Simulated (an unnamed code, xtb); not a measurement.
## GaH2SiSn−: which of two structures lies lower

Structure X is a singlet given by its coordinates and structure Y is a singlet given by its coordinates. Both are isolated ions in the gas phase, relaxed with PBE-D3(BJ)/def2-SVPD.

X (Å):

```xyz
5

Ga   -0.7082   -1.2867   -1.8310
Si   -3.1620   -0.2445   -1.4644
Sn   -1.5816    0.4645    0.2756
H    -4.5997   -0.1447   -1.9809
H    -2.6117   -1.2210   -2.6100
```

Close contacts (Å): Ga1–Si2 2.69, Ga1–Sn3 2.88, Si2–Sn3 2.46, Ga1–H5 2.06, Si2–H4 1.53, Si2–H5 1.60.

Y (Å):

```xyz
5

Ga   -2.4610    0.7224   -2.9778
Si   -3.1195   -0.1006   -0.7617
Sn   -1.7106   -2.0684   -1.3900
H    -3.8294   -0.0588    0.5913
H    -1.5127   -0.9838   -2.9736
```

Close contacts (Å): Ga1–Si2 2.45, Ga1–Sn3 3.30, Si2–Sn3 2.50, Ga1–H5 1.95, Si2–H4 1.53, Sn3–H5 1.93.

Energies in hartree; the thermal terms are from PBE-D3(BJ)/def2-SVPD harmonic frequencies (ideal gas, rigid rotor, one conformer each, 298.15 K, 1 atm) and include the zero-point energy:

```
                                X            Y
E, CCSD(T)/def2-SVPD  −2426.827005  −2426.826828
    E, MP2/def2-SVPD  −2426.784608  −2426.782080
  E, MP2/def2-TZVPPD  −2427.387081  −2427.381159
   zero-point energy      0.014166      0.012945
        H(298 K) − E      0.020719      0.019590
        G(298 K) − E     −0.017534     −0.019098
```

Correct the CCSD(T) difference for the basis set by the MP2 change, then work out ΔE, ΔE₀, ΔH and ΔG for X → Y in kJ/mol (1 Eh = 2625.50 kJ/mol) and the equilibrium ratio [Y]/[X].

1. Differences Y − X: CCSD(T) +0.000177, MP2 in the small set +0.002528, MP2 in the large set +0.005922 Eh.
2. ΔE = +0.000177 + (+0.005922 − (+0.002528)) = +0.003571 Eh = +9.38 kJ/mol.
3. ΔE₀ = ΔE + ΔZPE = +0.003571 + (−0.001221) Eh = +6.17 kJ/mol.
4. ΔH = ΔE + (−0.001129) Eh = +6.41 kJ/mol.
5. ΔG = ΔE + (−0.001564) Eh = +5.27 kJ/mol, so ΔS = (ΔH − ΔG)/T = +3.8 J/(mol K).
6. kT = 0.9442 mEh, so K = [Y]/[X] = exp(−ΔG/kT) = exp(−2.13) ≈ 0.12.

The sums favour X, but ΔE leans on the basis-set step (CCSD(T) alone has the other sign or is under 1 kcal/mol), so the order isn't settled. An error of 4 kJ/mol in ΔG would change K by a factor of 5. PBE-D3(BJ)/def2-SVPD, CCSD(T)/def2-SVPD found them nearly level. Mirror images and further conformers aren't counted.

Other levels gave ΔE = −0.8 (PBE-D3(BJ)/def2-SVPD); +4.0 (HF/def2-SVPD); +6.6 (MP2/def2-SVPD); +0.5 (CCSD(T)/def2-SVPD) kJ/mol. The correlated steps freeze 18 core orbitals; the filled d shell of Ga and Sn is correlated, in a basis made for valence electrons. Atoms past krypton carry core potentials in the def2 sets, without spin–orbit terms. Programs: unnamed code.

Hardware: 14 runs behind this (inputs of 5 atoms), on 2 threads of Intel Xeon Platinum 8488C (Sapphire Rapids). The unnamed code was a development build.
